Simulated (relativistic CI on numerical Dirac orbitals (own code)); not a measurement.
Electric-dipole transitions in Fl59+

Computed by Dirac-Coulomb-Breit CI, orbitals from a KLI potential per configuration, model QED (radiative potential, 1s self-energy scaled to tabulated hydrogen-like ionisation energies up to Z = 110 and extrapolated), unscaled Slater integrals (own radial code, finite nucleus).

Configurations in the expansion (outside the closed core [Ar] 3d10): 4s²4p⁶4d¹⁰4f⁹, 4s²4p⁶4d⁹4f¹⁰, 4s²4p⁶4d⁸4f¹¹, 4s²4p⁶4d¹⁰4f⁸5s, 4s²4p⁵4d¹⁰4f¹⁰, 4s²4p⁶4d¹⁰4f⁷5s², 4s²4p⁶4d¹⁰4f⁸5p, 4s²4p⁶4d⁹4f⁸5s², 4s4p⁶4d¹⁰4f¹⁰, 4p⁶4d¹⁰4f¹¹, 4s4p⁵4d¹⁰4f¹¹, 4p⁶4d¹⁰4f⁹5s². Levels of other configurations are missing.

| λ vac (Å) | Lower | Upper | A (s⁻¹) | gf | Branching (%) |
| --- | --- | --- | --- | --- | --- |
| 22.161 | 4s²4p⁶4d¹⁰4f⁹ ⁴F°9/2 [2] | 4s²4p⁶4d⁹4f¹⁰ ²F7/2 [285] | 1.41e+12 | 8.31e-01 | 20.5 |
| 22.306 | 4s²4p⁶4d¹⁰4f⁹ ⁶H°15/2 [8] | 4s²4p⁶4d⁹4f¹⁰ ⁴H13/2 [391] | 1.25e+12 | 1.30e+00 | 32.7 |
| 22.307 | 4s²4p⁶4d¹⁰4f⁹ ⁶H°13/2 [7] | 4s²4p⁶4d⁹4f¹⁰ ⁶G11/2 [383] | 5.20e+12 | 4.66e+00 | 63.5 |
| 22.319 | 4s²4p⁶4d¹⁰4f⁹ ⁴I°15/2 [1] | 4s²4p⁶4d⁹4f¹⁰ ⁴H13/2 [250] | 9.06e+12 | 9.47e+00 | 96.6 |
| 22.326 | 4s²4p⁶4d¹⁰4f⁹ ⁴G°11/2 [3] | 4s²4p⁶4d⁹4f¹⁰ ⁴F9/2 [279] | 6.17e+12 | 4.61e+00 | 80.9 |
| 22.340 | 4s²4p⁶4d¹⁰4f⁹ ⁶H°15/2 [8] | 4s²4p⁶4d⁹4f¹⁰ ²I13/2 [385] | 4.40e+12 | 4.61e+00 | 70.7 |
| 22.421 | 4s²4p⁶4d¹⁰4f⁹ ²D°5/2 [5] | 4s²4p⁶4d⁹4f¹⁰ ²D5/2 [302] | 3.26e+12 | 1.48e+00 | 40.3 |
| 22.455 | 4s²4p⁶4d¹⁰4f⁹ ⁶F°11/2 [9] | 4s²4p⁶4d⁹4f¹⁰ ⁶D9/2 [386] | 4.78e+12 | 3.62e+00 | 86.8 |
| 22.473 | 4s²4p⁶4d¹⁰4f⁹ ⁶F°11/2 [9] | 4s²4p⁶4d⁹4f¹⁰ ⁴F9/2 [382] | 3.45e+12 | 2.61e+00 | 74.6 |
| 22.501 | 4s²4p⁶4d¹⁰4f⁹ ⁴K°17/2 [12] | 4s²4p⁶4d⁹4f¹⁰ ⁴I15/2 [390] | 2.74e+12 | 3.32e+00 | 51.3 |
| 22.556 | 4s²4p⁶4d¹⁰4f⁹ ⁴K°17/2 [12] | 4s²4p⁶4d⁹4f¹⁰ ²L17/2 [381] | 1.43e+12 | 1.97e+00 | 22.2 |
| 22.576 | 4s²4p⁶4d¹⁰4f⁹ ²F°7/2 [6] | 4s²4p⁶4d⁹4f¹⁰ ²D5/2 [302] | 4.71e+12 | 2.16e+00 | 58.2 |
| 22.599 | 4s²4p⁶4d¹⁰4f⁹ ⁴F°9/2 [2] | 4s²4p⁶4d⁹4f¹⁰ ⁴D7/2 [245] | 5.92e+12 | 3.63e+00 | 88.5 |
| 22.610 | 4s²4p⁶4d¹⁰4f⁹ ⁴L°19/2 [14] | 4s²4p⁶4d⁹4f¹⁰ ²L17/2 [381] | 3.75e+12 | 5.17e+00 | 58.1 |
| 22.642 | 4s²4p⁶4d¹⁰4f⁹ ⁶F°9/2 [11] | 4s²4p⁶4d⁹4f¹⁰ ²G7/2 [371] | 1.95e+12 | 1.20e+00 | 44.1 |
| 22.699 | 4s²4p⁶4d¹⁰4f⁹ ⁴M°21/2 [13] | 4s²4p⁶4d⁹4f¹⁰ ⁴L19/2 [372] | 4.28e+12 | 6.61e+00 | 64.7 |
| 22.714 | 4s²4p⁶4d¹⁰4f⁹ ⁴L°19/2 [14] | 4s²4p⁶4d⁹4f¹⁰ ⁴L19/2 [372] | 2.00e+12 | 3.09e+00 | 30.2 |
| 22.751 | 4s²4p⁶4d¹⁰4f⁹ ⁴H°13/2 [17] | 4s²4p⁶4d⁹4f¹⁰ ⁶G11/2 [383] | 2.07e+12 | 1.93e+00 | 25.3 |
| 22.755 | 4s²4p⁶4d¹⁰4f⁹ ²P°3/2 [4] | 4s²4p⁶4d⁹4f¹⁰ ²P1/2 [247] | 7.61e+12 | 1.18e+00 | 99.9 |
| 22.790 | 4s²4p⁶4d¹⁰4f⁹ ⁴H°13/2 [17] | 4s²4p⁶4d⁹4f¹⁰ ²I13/2 [379] | 2.06e+12 | 2.24e+00 | 39.8 |
| 22.806 | 4s²4p⁶4d¹⁰4f⁹ ²F°7/2 [6] | 4s²4p⁶4d⁹4f¹⁰ ²F7/2 [285] | 4.78e+12 | 2.98e+00 | 69.4 |
| 22.829 | 4s²4p⁶4d¹⁰4f⁹ ²D°5/2 [5] | 4s²4p⁶4d⁹4f¹⁰ ²D5/2 [264] | 3.14e+12 | 1.47e+00 | 68.8 |
| 22.844 | 4s²4p⁶4d¹⁰4f⁹ ⁶H°13/2 [7] | 4s²4p⁶4d⁹4f¹⁰ ⁴H11/2 [343] | 1.63e+12 | 1.53e+00 | 48.6 |
| 22.879 | 4s²4p⁶4d¹⁰4f⁹ ⁴F°9/2 [2] | 4s²4p⁶4d⁹4f¹⁰ ⁴G11/2 [233] | 8.50e+11 | 8.00e-01 | 15.4 |
| 22.938 | 4s²4p⁶4d¹⁰4f⁹ ⁴I°15/2 [1] | 4s²4p⁶4d⁹4f¹⁰ ⁴I15/2 [224] | 6.25e+12 | 7.89e+00 | 99.7 |
| 22.984 | 4s²4p⁶4d¹⁰4f⁹ ⁴G°11/2 [3] | 4s²4p⁶4d⁹4f¹⁰ ⁴G11/2 [233] | 4.64e+12 | 4.41e+00 | 84.3 |
| 22.989 | 4s²4p⁶4d¹⁰4f⁹ ²D°5/2 [5] | 4s²4p⁶4d⁹4f¹⁰ ²P3/2 [255] | 4.35e+12 | 1.38e+00 | 97.7 |
| 23.025 | 4s²4p⁶4d¹⁰4f⁹ ⁶F°9/2 [11] | 4s²4p⁶4d⁹4f¹⁰ ⁴G9/2 [345] | 2.44e+12 | 1.94e+00 | 64.1 |
| 23.093 | 4s²4p⁶4d¹⁰4f⁹ ²P°3/2 [4] | 4s²4p⁶4d⁹4f¹⁰ ²D3/2 [231] | 4.27e+12 | 1.37e+00 | 87.8 |
| 23.117 | 4s²4p⁶4d¹⁰4f⁹ ²K°15/2 [22] | 4s²4p⁶4d⁹4f¹⁰ ²K15/2 [362] | 2.08e+12 | 2.67e+00 | 59.2 |
| 23.131 | 4s²4p⁶4d¹⁰4f⁹ ⁴F°9/2 [2] | 4s²4p⁶4d⁹4f¹⁰ ⁴F9/2 [226] | 3.58e+12 | 2.87e+00 | 92.2 |
| 23.222 | 4s²4p⁶4d¹⁰4f⁹ ²P°3/2 [4] | 4s²4p⁶4d⁹4f¹⁰ ²D5/2 [228] | 4.20e+12 | 2.04e+00 | 98.7 |
| 23.269 | 4s²4p⁶4d¹⁰4f⁹ ⁶F°11/2 [9] | 4s²4p⁶4d⁹4f¹⁰ ⁶F11/2 [329] | 3.35e+12 | 3.27e+00 | 83.8 |
| 23.319 | 4s²4p⁶4d¹⁰4f⁹ ⁴M°21/2 [13] | 4s²4p⁶4d⁹4f¹⁰ ⁴M21/2 [334] | 4.60e+12 | 8.26e+00 | 97.9 |
| 23.321 | 4s²4p⁶4d¹⁰4f⁹ ⁶H°13/2 [7] | 4s²4p⁶4d⁹4f¹⁰ ⁴H13/2 [311] | 3.19e+12 | 3.64e+00 | 79.7 |
| 23.429 | 4s²4p⁶4d¹⁰4f⁹ ⁶H°15/2 [8] | 4s²4p⁶4d⁹4f¹⁰ ⁴I15/2 [305] | 2.51e+12 | 3.31e+00 | 78.3 |
| 23.453 | 4s²4p⁶4d¹⁰4f⁹ ⁴G°11/2 [3] | 4s²4p⁶4d⁹4f¹⁰ ⁴H13/2 [223] | 1.27e+12 | 1.46e+00 | 95.9 |
| 23.574 | 4s²4p⁶4d¹⁰4f⁹ ²F°7/2 [6] | 4s²4p⁶4d⁹4f¹⁰ ²G9/2 [232] | 1.73e+12 | 1.44e+00 | 79.0 |
| 23.590 | 4s²4p⁶4d¹⁰4f⁹ ²D°5/2 [5] | 4s²4p⁶4d⁹4f¹⁰ ²F7/2 [227] | 1.61e+12 | 1.07e+00 | 82.6 |
| 23.603 | 4s²4p⁶4d¹⁰4f⁹ ⁴L°19/2 [14] | 4s²4p⁶4d⁹4f¹⁰ ⁴L19/2 [315] | 2.26e+12 | 3.77e+00 | 73.8 |
| 23.624 | 4s²4p⁶4d¹⁰4f⁹ ⁴K°17/2 [12] | 4s²4p⁶4d⁹4f¹⁰ ⁴K17/2 [307] | 2.36e+12 | 3.55e+00 | 75.2 |
| 23.653 | 4s²4p⁶4d¹⁰4f⁹ ⁴F°9/2 [2] | 4s²4p⁶4d⁹4f¹⁰ ⁴G11/2 [219] | 1.11e+12 | 1.12e+00 | 60.6 |
| 23.765 | 4s²4p⁶4d¹⁰4f⁹ ⁴G°11/2 [3] | 4s²4p⁶4d⁹4f¹⁰ ⁴G11/2 [219] | 6.87e+11 | 6.98e-01 | 37.5 |
| 23.823 | 4s²4p⁶4d¹⁰4f⁹ ⁴F°9/2 [2] | 4s²4p⁶4d⁹4f¹⁰ ⁴G11/2 [216] | 9.73e+11 | 9.94e-01 | 88.0 |
| 24.328 | 4s²4p⁶4d¹⁰4f⁹ ⁴I°15/2 [1] | 4s²4p⁶4d⁹4f¹⁰ ⁴K17/2 [204] | 1.28e+12 | 2.05e+00 | 96.9 |

Terms are leading LS components. Brackets give the number of a level in order of energy, since labels repeat. The list gives strong lines, with weight on those to low levels, without lines whose two gauges differ by over a factor of 2.5, among the lowest 400 of 9660 levels, so that lines to higher ones, which can be the strongest, are missing. Levels whose partners in the same complex of configurations lie outside the list can be far off, and so can their lines. Rates are taken at the computed energies, electric ones in the length gauge.

At this charge energies of transitions that change n are usually good to better than 1 %, and those within a shell (Δn = 0) to a few per cent.

LS names give the leading component of a level, which can be under half, so a name can repeat, a term be missing and a line seem to break the LS rules.

Timing: the calculation behind this took 10 s (wall time) on one thread (processor not recorded).
